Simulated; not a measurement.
Values are calculated unless marked as measured or tabulated.
Question: The polonium ion Po52+, 32 electrons, occupied as [Ar] 3d10 4s2 4p2. Level of theory: Dirac Kohn-Sham, PBE, spin-unpolarised, spherical densities, point nucleus; open shells fill j = l - 1/2 first (a radial shooting solver on a logarithmic mesh with Libxc functionals).

Spin-orbit splittings of the eigenvalues, e(l+1/2) - e(l-1/2), with zeta = 2 splitting/(2l+1) and mean radii in bohr:

shell  occ.  splitting (eV)  zeta (eV)  <r> j=l-1/2  <r> j=l+1/2
2p        6            2466       1644      0.05282      0.06194
3p        6           576.6      384.4       0.1558       0.1713
3d       10           123.6      49.44       0.1481       0.1527
4p        2           196.2      130.8       0.3235       0.3455
4d        0               ?          ?       0.3309       0.3369

Estimate the 4d splitting.

Answer: 42.31 eV (zeta = 16.92 eV).

The calculation behind this took 0.11 s on one thread (processor not recorded).
